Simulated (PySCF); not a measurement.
Molecule: `InChI=1S/BrGeH3/c1-2/h2H3`.

Atoms are numbered as in `[GeH3:1][Br:2]`. Hydrogens are named by the atom that carries them.

Geometry PBE0-D3(BJ)/def2-SVP throughout; GIAO in PySCF, gas phase, one conformer, non-relativistic; equivalent atoms averaged; functional PBE0.

(1) How do the absolute shieldings σ depend on the basis set? (ppm; last column core-seconds on shared hosts with different chips, so compare them loosely)

(2) Which nucleus moves most, in ppm?

(3) Taking the largest basis, pcSseg-3 (281 functions), as the yardstick, rank the others by their worst heavy-atom deviation.

## Answers

(1) 
```tsv
basis set	functions	Ge1	Br2	H(Ge1)	core-s
STO-3G	39	2136.7	3251.2	30.44	1.6
pcSseg-0	56	1652.0	3006.1	27.67	2.5
6-31G	60	1763.6	2926.6	27.68	3.4
cc-pVDZ	69	1635.0	2868.5	26.16	7.8
6-31G*	70	1615.0	2887.4	26.68	7.4
def2-SVP	79	1558.6	2876.3	26.19	7.2
pcSseg-1	97	1445.4	2861.1	26.12	5
aug-cc-pVDZ	99	1669.8	2863.9	26.01	6
def2-TZVP	114	1488.2	2848.6	26.16	12
cc-pVTZ	128	1526.2	2848.8	26.13	9.2
pcSseg-2	168	1458.3	2833.9	26.07	7.4
pcSseg-3	281	1460.6	2838.4	26.04	30
```

(2) Ge1 (germanium bonded to Br, 3 H): from 1445.4 ppm with pcSseg-1 to 2136.7 ppm with STO-3G. The smallest spread is 4.44 ppm, at H(Ge1).

(3) pcSseg-2 4.5 ppm (168 functions), pcSseg-1 22.7 ppm (97 functions), def2-TZVP 27.6 ppm (114 functions), cc-pVTZ 65.6 ppm (128 functions), def2-SVP 97.9 ppm (79 functions), 6-31G* 154.4 ppm (70 functions), cc-pVDZ 174.4 ppm (69 functions), pcSseg-0 191.4 ppm (56 functions), aug-cc-pVDZ 209.2 ppm (99 functions), 6-31G 302.9 ppm (60 functions), STO-3G 676.1 ppm (39 functions).

Relativistic effects, spin–orbit coupling among them, are left out; they matter for Br, Ge and for the light atoms bonded to it.

A small basis that lands close on one nucleus may do so by chance; judge by the trend and by all nuclei.

Hardware used for the timed runs behind this: one thread of Arm Neoverse V1 or Arm Neoverse V2 (where recorded). Some machines were shared with other jobs.
